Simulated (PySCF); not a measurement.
Diatomics of Bi with the sixth-period p block

CCSD(T) with double-zeta basis sets in PySCF, for the lowest determinant that a PBE0 search found; no spin–orbit coupling. De refers to high-spin ground-configuration atoms.

```tsv
M	basis	reference, frozen orbitals	state (unpaired electrons)	Re (Å)	ωe (cm⁻¹)	De (eV)
Tl	def2-SVP	ROHF, 8	triplet (π ↑↑)	3.127	99.0	1.12
Pb	def2-SVP	ROHF, 8	doublet (π ↑)	2.848	144	1.51
At	def2-SVP	UHF, 8	triplet (π ↑↑)	2.937	140	1.57
```

The shortest bond is that of BiPb (2.848 Å), the longest that of TlBi (3.127 Å).

The state changes along the series, so neighbouring rows are not always alike in their bonding.

Correlated steps freeze 8 core orbitals. UHF and ROHF references stand side by side, which adds small steps between rows. Correlated levels converge slowly with the basis: in double zeta they bind strong bonds too weakly, by up to about 1 eV, and carry superposition errors of some tenths. These are scalar-relativistic numbers at best; spin–orbit coupling would shift them, the dissociation energy most. States were picked by a PBE0 search and need not be the measured ground states.
